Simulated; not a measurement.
Basis sets compared for Cu(IH)(SeMe) (C₄H₇CuN₂Se). The state is a singlet with charge 0. Geometry PBE0-D4/def2-SVP. The program on 4 threads of Arm Neoverse V1 on a shared host; times are rough, and most runs start from earlier orbitals.

```xyz
15

Cu    0.112   -0.190    1.266
C     0.110   -0.779   -0.549
N    -0.932   -1.206   -1.298
C    -0.565   -1.545   -2.581
C     0.774   -1.323   -2.654
N     1.148   -0.862   -1.412
H    -1.872   -1.262   -0.927
H    -1.267   -1.909   -3.325
H     1.472   -1.456   -3.476
H     2.090   -0.606   -1.145
Se    0.122    0.471    3.437
C    -0.245    2.386    3.187
H     0.542    2.875    2.597
H    -0.273    2.855    4.181
H    -1.216    2.551    2.700
```

The 6-31G sets use Cartesian d functions.

Binding counts from free atoms (Cu doublet, C triplet, N quartet, H doublet, Se triplet) in the same basis, without a counterpoise term.

```csv
level,functions,energy (Eh),HOMO (eV),LUMO (eV),binding per atom (eV),wall time
HF/STO-3G,73,-4255.0390,-2.70,4.46,–,1.6 s
HF/6-31G,126,-4302.4774,-6.79,2.45,2.65,1.8 s
HF/def2-TZVP,321,-4303.3402,-6.82,2.20,2.75,12 s
PBE-D4/def2-SVP,182,-4306.6186,-3.23,-1.28,4.33,3.6 s
PBE-D4/def2-TZVP,321,-4307.4564,-3.58,-1.53,4.25,7 s
r2SCAN-D4/def2-TZVP,321,-4308.2007,-3.78,-1.37,4.11,14 s
PBE0-D4/def2-SVP,182,-4306.7146,-4.28,-0.37,4.19,5.5 s
PBE0-D4/def2-TZVP (with forces),321,-4307.5388,-4.58,-0.60,4.12,23 s
```

Problem. Estimate the rows for PBE-D4/def2-TZVPD, r2SCAN-D4/def2-TZVPD, PBE0-D4/def2-TZVPD.

Solution. 
| level | functions | energy (Eh) | HOMO (eV) | LUMO (eV) | binding per atom (eV) | wall time |
| --- | --- | --- | --- | --- | --- | --- |
| PBE-D4/def2-TZVPD | 390 | -4307.4603 | -3.70 | -1.65 | 4.25 | 13 s |
| r2SCAN-D4/def2-TZVPD | 390 | -4308.2036 | -3.86 | -1.47 | 4.11 | 26 s |
| PBE0-D4/def2-TZVPD | 390 | -4307.5420 | -4.67 | -0.75 | 4.13 | 23 s |
